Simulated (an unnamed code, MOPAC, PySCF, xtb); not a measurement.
Noncovalent pair: HI (SMILES I) (first 2 atoms) with Si2H6 (SMILES [SiH3][SiH3]); geometry from B3LYP-D3(BJ)/def2-TZVP, rigid monomers moved along the line of their centres of mass till H2···Si3 is 4.29 Å.
(charge 0, multiplicity 1):
```xyz
10

I     -0.612    -0.355    -0.570
H      0.324    -0.252     0.743
Si    -0.303     0.129     4.969
Si     0.191     0.313     7.253
H     -1.122    -1.076     4.700
H      0.956     0.016     4.187
H     -1.036     1.325     4.490
H     -1.061     0.431     8.038
H      1.026     1.513     7.501
H      0.931    -0.887     7.714
```

Counterpoise-corrected where a basis set is named; no monomer relaxation. Rows marked so take none.

Frozen-core correlation. Filled d and f shells under p-block atoms count as core. CBS(a, b) extrapolates the correlation energy as X⁻³ and adds the Hartree–Fock energy of set b. Rows in 3-21G, STO-3G carry no dispersion term and start afresh at each structure; the Pople sets are all-electron and without relativity. The state reached by PM6 isn't checked.

Run with the unnamed code (Gaussian orbitals); MOPAC for PM6 (differences of heats of formation); PySCF for 3-21G rows, STO-3G rows, the dispersion terms; xtb for the GFN methods. Each number belongs to the level named beside it. In def2 rows elements past Kr take small-core potentials, without spin–orbit coupling.

```
level                                                 interaction energy (meV)
----------------------------------------------------  ------------------------
PM6                                                                       -3.8
GFN2-xTB                                                                 -37.6
HF/STO-3G (no counterpoise)                                               -0.8
PBE/def2-TZVPPD                                                           -8.4
r2SCAN/def2-TZVPPD                                                        -6.6
B3LYP/3-21G (no counterpoise)                                             -2.7
PBE0/def2-TZVPPD                                                          -6.3
PBE0-D4/def2-TZVPPD                                                 (withheld)
MP2/CBS(def2-SVPD, def2-TZVPPD) + ΔCCSD(T)/def2-SVPD                (withheld)
```

Problem. Fill in the missing entries.

Solution. 
- PBE0-D4/def2-TZVPPD, interaction energy (meV): -13.7
- MP2/CBS(def2-SVPD, def2-TZVPPD) + ΔCCSD(T)/def2-SVPD, interaction energy (meV): -16.3

The unnamed code is a quantum-chemistry and plane-wave program.
